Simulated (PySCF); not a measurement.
PySCF input for (1S)-1-bromo-1-chloroethane (C2H4BrCl), SMILES Cl[C@@H](Br)C, PBE/def2-TZVP. Geometry optimised at B3LYP-D3(BJ)/def2-SVP.

```python
import numpy as np
from pyscf import gto, scf, dft, lo
from pyscf.data import radii
from pyscf.prop.polarizability import rks as pol

mol = gto.M(
    atom='''
    C    -1.67011952   -1.03216461    0.28897817
    C    -0.21726613   -0.66073005    0.48058298
    Cl    0.85336120   -1.71273077   -0.50099936
    Br    0.07986257    1.24060128    0.04709835
    H    -1.96699370   -0.90167519   -0.76117810
    H    -1.81728914   -2.08651645    0.57070276
    H    -2.30802230   -0.39822395    0.92247329
    H     0.11428886   -0.76083817    1.51918234
    ''',
    basis='def2-TZVP',
    charge=0,
    spin=0,
    max_memory=1600,
    verbose=4,
)
mf = dft.RKS(mol, xc='pbe').density_fit(auxbasis='def2-universal-jkfit')
mf.grids.level = 3
mf.conv_tol = 1e-10
mf.max_cycle = 100
mf.kernel()
mf.analyze()

dm = mf.make_rdm1()
dma, dmb = (dm[0], dm[1]) if dm.ndim == 3 else (dm / 2, dm / 2)
S, Zs, sl = mol.intor('int1e_ovlp'), mol.atom_charges(), mol.aoslice_by_atom()[:, 2:]
def atom_sum(d, blocks=sl):
    return np.array([d[p0:p1].sum() for p0, p1 in blocks])
pop = {'Mulliken': (atom_sum(np.diag(dma @ S)), atom_sum(np.diag(dmb @ S)))}
for name, c in (('lowdin', lo.orth_ao(mol, 'lowdin', pre_orth_ao=None)), ('meta_lowdin', lo.orth_ao(mol, 'meta_lowdin'))):
    c = S @ c
    pop[name] = (atom_sum(np.diag(c.T @ dma @ c)), atom_sum(np.diag(c.T @ dmb @ c)))
orbo = mf.mo_coeff[:, mf.mo_occ > 0]
c = S @ lo.vec_lowdin(lo.iao.iao(mol, orbo), S)
ref = lo.iao.reference_mol(mol).aoslice_by_atom()[:, 2:]
pop['IAO'] = (atom_sum(np.diag(c.T @ dma @ c), ref), atom_sum(np.diag(c.T @ dmb @ c), ref))
for name, (a, b) in pop.items():
    print(name, 'charges', (Zs - a - b).round(4), 'spin', (a - b).round(4))
PS, RS = (dma + dmb) @ S, (dma - dmb) @ S
mayer = np.array([[(PS[a:b, c:d] * PS[c:d, a:b].T + RS[a:b, c:d] * RS[c:d, a:b].T).sum() for c, d in sl] for a, b in sl])
c = S @ lo.orth_ao(mol, 'lowdin', pre_orth_ao=None)
wa, wb = c.T @ dma @ c, c.T @ dmb @ c
wiberg = np.array([[2 * (wa[a:b, e:f]**2 + wb[a:b, e:f]**2).sum() for e, f in sl] for a, b in sl])
for i in range(mol.natm):
    for j in range(i):
        if max(mayer[i, j], wiberg[i, j]) > 0.1:
            print(f'bond order {mol.atom_symbol(j)}{j + 1}-{mol.atom_symbol(i)}{i + 1}: Mayer {mayer[i, j]:.3f}, Wiberg (Lowdin) {wiberg[i, j]:.3f}')
# multipoles about the centre of nuclear charge
Zn = np.array([gto.charge(mol.atom_pure_symbol(i)) for i in range(mol.natm)])
O = Zn @ mol.atom_coords() / Zn.sum()
R = mol.atom_coords() - O
with mol.with_common_orig(O):
    r, rr = mol.intor('int1e_r'), mol.intor('int1e_rr').reshape(3, 3, mol.nao, mol.nao)
dip = (Zs @ R - np.einsum('xij,ij->x', r, dma + dmb)) * 2.541746473
q2 = np.einsum('a,ax,ay->xy', Zs, R, R) - np.einsum('xyij,ij->xy', rr, dma + dmb)
quad = (1.5 * q2 - 0.5 * np.trace(q2) * np.eye(3)) * 1.3450342
print('dipole / D', dip.round(4), 'traceless quadrupole (Buckingham) / D A', quad.round(4))
# charges fitted to the electrostatic potential on shells of 1.4 to 2.0 van der Waals radii
rv = radii.VDW[Zn]
leb = dft.LebedevGrid.MakeAngularGrid(50)[:, :3]
pts = np.vstack([p for s in (1.4, 1.6, 1.8, 2.0) for i in range(mol.natm) for p in [mol.atom_coord(i) + s * rv[i] * leb]
                 for p in [p[(np.linalg.norm(p[:, None] - mol.atom_coords(), axis=2) >= s * rv - 1e-6).all(1)]]])
A = 1 / np.linalg.norm(pts[:, None] - mol.atom_coords(), axis=2)
V = A @ Zs - np.hstack([np.einsum('gij,ij->g', mol.intor('int1e_grids', grids=p), dma + dmb) for p in np.array_split(pts, 40)])
n = mol.natm
esp = np.linalg.solve(np.block([[A.T @ A, np.ones((n, 1))], [np.ones((1, n)), np.zeros((1, 1))]]), np.r_[A.T @ V, mol.charge])[:n]
print('ESP charges', esp.round(4))
p = pol.Polarizability(mf)
p.max_cycle_cphf = 60
try:
    alpha = p.polarizability()
except RuntimeError as err:
    print('polarisability failed:', err)
```

Program output:

```
PySCF version 2.14.0

[INPUT] verbose = 4
[INPUT] num. atoms = 8
[INPUT] num. electrons = 68
[INPUT] charge = 0
[INPUT] spin (= nelec alpha-beta = 2S) = 0
[INPUT] symmetry False subgroup None
[INPUT] Mole.unit = angstrom
[INPUT] Symbol           X                Y                Z      unit          X                Y                Z       unit  Magmom
[INPUT]  1 C     -1.670119520000  -1.032164610000   0.288978170000 AA   -3.156068488090  -1.950508428369   0.546089597278 Bohr   0.0
[INPUT]  2 C     -0.217266130000  -0.660730050000   0.480582980000 AA   -0.410573481844  -1.248598836770   0.908170212327 Bohr   0.0
[INPUT]  3 Cl     0.853361200000  -1.712730770000  -0.500999360000 AA    1.612618953330  -3.236592080415  -0.946751578982 Bohr   0.0
[INPUT]  4 Br     0.079862570000   1.240601280000   0.047098350000 AA    0.150918384904   2.344396648985   0.089002982419 Bohr   0.0
[INPUT]  5 H     -1.966993700000  -0.901675190000  -0.761178100000 AA   -3.717079381745  -1.703919162415  -1.438418141017 Bohr   0.0
[INPUT]  6 H     -1.817289140000  -2.086516450000   0.570702760000 AA   -3.434178763746  -3.942944644900   1.078471914933 Bohr   0.0
[INPUT]  7 H     -2.308022300000  -0.398223950000   0.922473290000 AA   -4.361530036389  -0.752534201742   1.743221875326 Bohr   0.0
[INPUT]  8 H      0.114288860000  -0.760838170000   1.519182340000 AA    0.215974644489  -1.437775766415   2.870838555876 Bohr   0.0

nuclear repulsion = 314.631534952529
number of shells = 67
number of NR pGTOs = 290
number of NR cGTOs = 171
basis = def2-TZVP
ecp = {}


[settings echo left out]
init E= -3111.40594050722
  HOMO = -0.287522065926625  LUMO = -0.0819545194025615  gap/eV = 5.59378
cycle= 1 E= -3112.29823698756  delta_E= -0.892  |g|= 0.504  |ddm|= 2.18
  HOMO = -0.234455918370667  LUMO = -0.0679259090687587  gap/eV = 4.53151
cycle= 2 E= -3112.26436615524  delta_E= 0.0339  |g|= 0.591  |ddm|= 0.732
  HOMO = -0.244259159109438  LUMO = -0.0550315810034547  gap/eV = 5.14914
[...]
MO #91  energy= 1.45052350053449   occ= 0
MO #92  energy= 1.45173295857012   occ= 0
MO #93  energy= 1.46780069548039   occ= 0
MO #94  energy= 1.47680391157744   occ= 0
MO #95  energy= 1.49425927332126   occ= 0
MO #96  energy= 1.53098736365312   occ= 0
MO #97  energy= 1.53970688380003   occ= 0
MO #98  energy= 1.55446351556529   occ= 0
MO #99  energy= 1.56599897020192   occ= 0
MO #100 energy= 1.60691549728872   occ= 0
MO #101 energy= 1.62768244380212   occ= 0
MO #102 energy= 1.66818618500672   occ= 0
MO #103 energy= 1.67919509257176   occ= 0
MO #104 energy= 1.70405880709618   occ= 0
MO #105 energy= 1.71811490388036   occ= 0
MO #106 energy= 1.73514877803334   occ= 0
MO #107 energy= 1.73842702362592   occ= 0
MO #108 energy= 1.77650639414362   occ= 0
MO #109 energy= 1.8096424478641    occ= 0
MO #110 energy= 1.84718629282748   occ= 0
MO #111 energy= 1.88565445588824   occ= 0
MO #112 energy= 1.90044700197142   occ= 0
MO #113 energy= 1.9957405859014    occ= 0
MO #114 energy= 2.00113192615025   occ= 0
MO #115 energy= 2.02047720789068   occ= 0
MO #116 energy= 2.03305215980315   occ= 0
MO #117 energy= 2.10914174164545   occ= 0
MO #118 energy= 2.13481173565024   occ= 0
MO #119 energy= 2.14707396954594   occ= 0
MO #120 energy= 2.15638339770265   occ= 0
MO #121 energy= 2.18242021774694   occ= 0
MO #122 energy= 2.21388514189474   occ= 0
MO #123 energy= 2.22932163176742   occ= 0
MO #124 energy= 2.25402405608621   occ= 0
MO #125 energy= 2.29516756236326   occ= 0
MO #126 energy= 2.35276158366008   occ= 0
MO #127 energy= 2.43104827516169   occ= 0
MO #128 energy= 2.45358127224366   occ= 0
MO #129 energy= 2.49273871609163   occ= 0
MO #130 energy= 2.59169657909874   occ= 0
MO #131 energy= 2.6083412831381    occ= 0
MO #132 energy= 2.63091220463857   occ= 0
MO #133 energy= 2.66390771447336   occ= 0
MO #134 energy= 2.77348241978026   occ= 0
MO #135 energy= 2.83548369097      occ= 0
MO #136 energy= 2.90619402118385   occ= 0
MO #137 energy= 2.97340155544793   occ= 0
MO #138 energy= 2.98877470169444   occ= 0
MO #139 energy= 3.08415396793814   occ= 0
MO #140 energy= 3.14106682962049   occ= 0
MO #141 energy= 3.154353600609     occ= 0
MO #142 energy= 3.20598903310171   occ= 0
MO #143 energy= 3.26222058812726   occ= 0
MO #144 energy= 3.27433905338646   occ= 0
MO #145 energy= 3.29088223333632   occ= 0
MO #146 energy= 3.38711515489127   occ= 0
MO #147 energy= 3.40224285464494   occ= 0
MO #148 energy= 3.47185969325337   occ= 0
MO #149 energy= 3.64597827842142   occ= 0
MO #150 energy= 3.675482611606     occ= 0
MO #151 energy= 3.79282593206002   occ= 0
MO #152 energy= 3.8143672605043    occ= 0
MO #153 energy= 3.847266954555     occ= 0
MO #154 energy= 3.90426955032556   occ= 0
MO #155 energy= 3.93793139327784   occ= 0
MO #156 energy= 4.01194186464774   occ= 0
MO #157 energy= 4.058315037355     occ= 0
MO #158 energy= 4.11188816102372   occ= 0
MO #159 energy= 4.15751096715734   occ= 0
MO #160 energy= 4.25004568309788   occ= 0
MO #161 energy= 4.27863620502187   occ= 0
MO #162 energy= 4.35872017034541   occ= 0
MO #163 energy= 4.4750187115087    occ= 0
MO #164 energy= 4.64793208637804   occ= 0
MO #165 energy= 7.38849581323761   occ= 0
MO #166 energy= 10.5520642247331   occ= 0
MO #167 energy= 10.5593245355766   occ= 0
MO #168 energy= 11.0309237385651   occ= 0
MO #169 energy= 21.7488728892071   occ= 0
MO #170 energy= 22.0209960211416   occ= 0
MO #171 energy= 24.9786518684342   occ= 0
 ** Mulliken pop on meta-lowdin orthogonal AOs  **
 ** Mulliken pop  **
pop of  0 C 1s            1.99985
pop of  0 C 2s            1.03921
pop of  0 C 3s            0.00229
pop of  0 C 4s            0.00105
pop of  0 C 5s            0.00004
pop of  0 C 2px           1.00538
pop of  0 C 2py           1.13179
pop of  0 C 2pz           1.14882
pop of  0 C 3px           0.00342
pop of  0 C 3py           0.00280
pop of  0 C 3pz           0.00228
pop of  0 C 4px           0.00049
pop of  0 C 4py           0.00034
pop of  0 C 4pz           0.00025
pop of  0 C 3dxy          0.00057
pop of  0 C 3dyz          0.00096
pop of  0 C 3dz^2         0.00121
pop of  0 C 3dxz          0.00039
pop of  0 C 3dx2-y2       0.00127
pop of  0 C 4dxy          0.00024
pop of  0 C 4dyz          0.00008
pop of  0 C 4dz^2         0.00016
pop of  0 C 4dxz          0.00029
pop of  0 C 4dx2-y2       0.00018
pop of  0 C 4f-3          0.00052
pop of  0 C 4f-2          0.00010
pop of  0 C 4f-1          0.00016
pop of  0 C 4f+0          0.00069
pop of  0 C 4f+1          0.00041
pop of  0 C 4f+2          0.00008
pop of  0 C 4f+3          0.00030
pop of  1 C 1s            1.99987
pop of  1 C 2s            1.08774
pop of  1 C 3s            0.00315
pop of  1 C 4s            0.00157
pop of  1 C 5s            0.00009
pop of  1 C 2px           1.00129
pop of  1 C 2py           0.86280
pop of  1 C 2pz           1.06205
pop of  1 C 3px           0.00323
pop of  1 C 3py           0.00280
pop of  1 C 3pz           0.00292
pop of  1 C 4px           0.00055
pop of  1 C 4py           0.00098
pop of  1 C 4pz           0.00062
pop of  1 C 3dxy          0.00261
pop of  1 C 3dyz          0.00331
pop of  1 C 3dz^2         0.00250
pop of  1 C 3dxz          0.00203
pop of  1 C 3dx2-y2       0.00280
pop of  1 C 4dxy          0.00013
pop of  1 C 4dyz          0.00015
pop of  1 C 4dz^2         0.00020
pop of  1 C 4dxz          0.00017
pop of  1 C 4dx2-y2       0.00009
pop of  1 C 4f-3          0.00049
pop of  1 C 4f-2          0.00013
pop of  1 C 4f-1          0.00017
pop of  1 C 4f+0          0.00070
pop of  1 C 4f+1          0.00044
pop of  1 C 4f+2          0.00007
pop of  1 C 4f+3          0.00032
pop of  2 Cl 1s           1.99999
pop of  2 Cl 2s           1.99963
pop of  2 Cl 3s           1.88769
pop of  2 Cl 4s           0.00255
pop of  2 Cl 5s           0.00022
pop of  2 Cl 2px          1.99988
pop of  2 Cl 2py          1.99988
pop of  2 Cl 2pz          1.99989
pop of  2 Cl 3px          1.72209
pop of  2 Cl 3py          1.69091
pop of  2 Cl 3pz          1.75709
pop of  2 Cl 4px          0.00267
pop of  2 Cl 4py          0.00260
pop of  2 Cl 4pz          0.00268
pop of  2 Cl 5px          0.00020
pop of  2 Cl 5py          0.00019
pop of  2 Cl 5pz          0.00017
pop of  2 Cl 6px          0.00010
pop of  2 Cl 6py          0.00010
pop of  2 Cl 6pz          0.00011
pop of  2 Cl 3dxy         0.00358
pop of  2 Cl 3dyz         0.00297
pop of  2 Cl 3dz^2        0.00210
pop of  2 Cl 3dxz         0.00316
pop of  2 Cl 3dx2-y2      0.00222
pop of  2 Cl 4dxy         0.00008
pop of  2 Cl 4dyz         0.00009
pop of  2 Cl 4dz^2        0.00015
pop of  2 Cl 4dxz         0.00008
pop of  2 Cl 4dx2-y2      0.00018
pop of  2 Cl 4f-3         0.00013
pop of  2 Cl 4f-2         0.00031
pop of  2 Cl 4f-1         0.00010
pop of  2 Cl 4f+0         0.00013
pop of  2 Cl 4f+1         0.00010
pop of  2 Cl 4f+2         0.00012
pop of  2 Cl 4f+3         0.00013
pop of  3 Br 1s           1.99997
pop of  3 Br 2s           1.99923
pop of  3 Br 3s           1.99805
pop of  3 Br 4s           1.93567
pop of  3 Br 5s           0.00215
pop of  3 Br 6s           0.00184
pop of  3 Br 2px          1.99998
pop of  3 Br 2py          1.99998
pop of  3 Br 2pz          1.99998
pop of  3 Br 3px          1.99975
pop of  3 Br 3py          1.99959
pop of  3 Br 3pz          1.99975
pop of  3 Br 4px          1.95817
pop of  3 Br 4py          1.23180
pop of  3 Br 4pz          1.93895
pop of  3 Br 5px          0.00210
pop of  3 Br 5py          0.00319
pop of  3 Br 5pz          0.00219
pop of  3 Br 6px          0.00019
pop of  3 Br 6py          0.00032
pop of  3 Br 6pz          0.00018
pop of  3 Br 3dxy         1.99987
pop of  3 Br 3dyz         1.99987
pop of  3 Br 3dz^2        1.99988
pop of  3 Br 3dxz         1.99989
pop of  3 Br 3dx2-y2      1.99986
pop of  3 Br 4dxy         0.00166
pop of  3 Br 4dyz         0.00174
pop of  3 Br 4dz^2        0.00154
pop of  3 Br 4dxz         0.00039
pop of  3 Br 4dx2-y2      0.00343
pop of  3 Br 5dxy         0.00030
pop of  3 Br 5dyz         0.00027
pop of  3 Br 5dz^2        0.00009
pop of  3 Br 5dxz         0.00005
pop of  3 Br 5dx2-y2      0.00013
pop of  3 Br 6dxy         0.00002
pop of  3 Br 6dyz         0.00002
pop of  3 Br 6dz^2        0.00001
pop of  3 Br 6dxz         0.00001
pop of  3 Br 6dx2-y2      0.00003
pop of  3 Br 4f-3         0.00034
pop of  3 Br 4f-2         0.00007
pop of  3 Br 4f-1         0.00025
pop of  3 Br 4f+0         0.00011
pop of  3 Br 4f+1         0.00002
pop of  3 Br 4f+2         0.00019
pop of  3 Br 4f+3         0.00026
pop of  4 H 1s            0.85534
pop of  4 H 2s            0.00451
pop of  4 H 3s            0.00279
pop of  4 H 2px           0.00009
pop of  4 H 2py           0.00004
pop of  4 H 2pz           0.00054
pop of  5 H 1s            0.85737
pop of  5 H 2s            0.00426
pop of  5 H 3s            0.00263
pop of  5 H 2px           0.00008
pop of  5 H 2py           0.00059
pop of  5 H 2pz           0.00006
pop of  6 H 1s            0.85682
pop of  6 H 2s            0.00414
pop of  6 H 3s            0.00262
pop of  6 H 2px           0.00030
pop of  6 H 2py           0.00024
pop of  6 H 2pz           0.00019
pop of  7 H 1s            0.83830
pop of  7 H 2s            0.00514
pop of  7 H 3s            0.00342
pop of  7 H 2px           0.00031
pop of  7 H 2py           0.00035
pop of  7 H 2pz           0.00067
 [note: PySCF takes these on meta-Lowdin orbitals]
 ** Mulliken atomic charges  **
charge of    0C =     -0.34562
charge of    1C =     -0.04599
charge of    2Cl =     -0.08428
charge of    3Br =     -0.08331
charge of    4H =      0.13669
charge of    5H =      0.13502
charge of    6H =      0.13568
charge of    7H =      0.15181
Dipole moment(X, Y, Z, Debye): -1.47653, -0.79146,  1.10402
Mulliken charges [-0.3262 -0.0217 -0.1012 -0.0992  0.1353  0.131   0.1319  0.1501] spin [0. 0. 0. 0. 0. 0. 0. 0.]
lowdin charges [-0.35   -0.7209  0.3094  0.2314  0.132   0.1332  0.1335  0.1314] spin [0. 0. 0. 0. 0. 0. 0. 0.]
meta_lowdin charges [-0.3456 -0.046  -0.0843 -0.0833  0.1367  0.135   0.1357  0.1518] spin [0. 0. 0. 0. 0. 0. 0. 0.]
IAO charges [-0.433  -0.1288 -0.0668 -0.0523  0.1671  0.1648  0.1653  0.1837] spin [0. 0. 0. 0. 0. 0. 0. 0.]
bond order C1-C2: Mayer 1.019, Wiberg (Lowdin) 1.365
bond order C1-Cl3: Mayer 0.001, Wiberg (Lowdin) 0.151
bond order C2-Cl3: Mayer 1.105, Wiberg (Lowdin) 1.625
bond order C1-Br4: Mayer 0.002, Wiberg (Lowdin) 0.162
bond order C2-Br4: Mayer 1.055, Wiberg (Lowdin) 1.515
bond order Cl3-Br4: Mayer 0.051, Wiberg (Lowdin) 0.138
bond order C1-H5: Mayer 0.956, Wiberg (Lowdin) 0.895
bond order C1-H6: Mayer 0.941, Wiberg (Lowdin) 0.885
bond order C1-H7: Mayer 0.944, Wiberg (Lowdin) 0.887
bond order C2-H8: Mayer 0.951, Wiberg (Lowdin) 0.868
dipole / D [-1.4765 -0.7915  1.104 ] traceless quadrupole (Buckingham) / D A [[ 0.6947  2.568  -0.5467]
 [ 2.568  -1.5317 -2.0895]
 [-0.5467 -2.0895  0.837 ]]
ESP charges [-0.3735 -0.2113 -0.0558 -0.0684  0.1702  0.1554  0.1513  0.2322]
Isotropic polarizability 58.7198369783
Polarizability anisotropy 22.0783282076
```

The run converged.
